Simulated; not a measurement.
A nudged elastic band was laid between two geometries of FH + H4O3Sn (10 atoms, charge 0, multiplicity 1).

Method: RKS r2SCAN-D4/def2-SVP.

* movable images: 5
* climbing image: yes
* spring: 5.0 eV/Å²
* optimiser: quadratic models (default)
* start path: through a guess of the saddle point
* force threshold: 0.05 eV/Å
* iteration limit: 60
* end points: relaxed

Image 0:

```xyz
10
Properties=species:S:1:pos:R:3
Sn 0.155 -0.312 0.461
H 0.109 -0.697 2.113
O 1.827 -0.311 -0.579
H 1.730 -0.986 -1.269
O -0.903 1.403 0.121
H -1.156 1.513 -0.807
O -0.823 -1.623 -0.679
H -1.670 -1.903 -0.304
F 1.091 1.830 1.323
H 0.286 2.057 0.804
```

Image 6:

```xyz
10
Properties=species:S:1:pos:R:3
Sn 0.163 0.296 -0.509
H -0.632 -0.514 3.294
O 1.541 0.007 -1.881
H 2.085 -0.768 -1.675
O -1.108 1.607 -1.223
H -0.708 2.105 -1.952
O -0.684 -1.367 0.102
H -0.790 -1.330 1.067
F 0.960 1.021 1.108
H -0.183 -0.085 2.854
```

Question: What changes between the two ends?

Answer: Bonds broken: Sn1–H2, F9–H10. Bonds formed: Sn1–F9, H2–H10. FH + H4O3Sn becomes FH3O3Sn + H2.

Question: Give the energies along the band, and the barrier.

Answer: The run converged. The highest image is number 3 of 0 to 6, 32.9 kcal/mol above the first end and 26.5 kcal/mol above the last; the last end lies 6.4 kcal/mol above the first. A vibrational analysis at the climbing image gives 2 clearly imaginary modes (962i, 99i cm⁻¹): a point of higher order, so a lower path passes nearby. The orbitals stay closed-shell, which can raise the energy where a bond breaks towards radicals; this wasn't checked here.

| image | path coordinate (Å) | energy (kcal/mol) | Sn1–H2 (Å) | F9–H10 (Å) | Sn1–F9 (Å) |
| --- | --- | --- | --- | --- | --- |
| 0 | 0.00 | 0.0 | 1.70 | 0.98 | 2.49 |
| 1 | 1.22 | 8.9 | 1.71 | 0.93 | 2.55 |
| 2 | 2.43 | 13.6 | 1.73 | 0.93 | 2.52 |
| 3 | 3.65 | 32.9 | 2.02 | 1.23 | 2.12 |
| 4 | 4.92 | 12.0 | 2.84 | 2.03 | 1.94 |
| 5 | 6.19 | 7.2 | 3.72 | 2.25 | 1.93 |
| 6 | 7.46 | 6.4 | 3.97 | 2.36 | 1.94 |

Question: What is the geometry of the highest image?

Answer: 
```xyz
10
Properties=species:S:1:pos:R:3
Sn 0.154 0.249 -0.006
H -0.023 -0.199 1.958
O 1.903 -0.167 -0.804
H 1.806 -0.976 -1.331
O -0.928 1.736 -0.703
H -1.676 1.354 -1.190
O -0.954 -1.343 -0.466
H -1.215 -1.845 0.319
F 1.067 1.542 1.404
H 0.510 0.621 2.004
```

The band took 14 iterations and roughly 7 core-minutes.

The run took 120 s on 4 threads of Arm Neoverse V2 (shared host), peak memory 0.18 GiB.
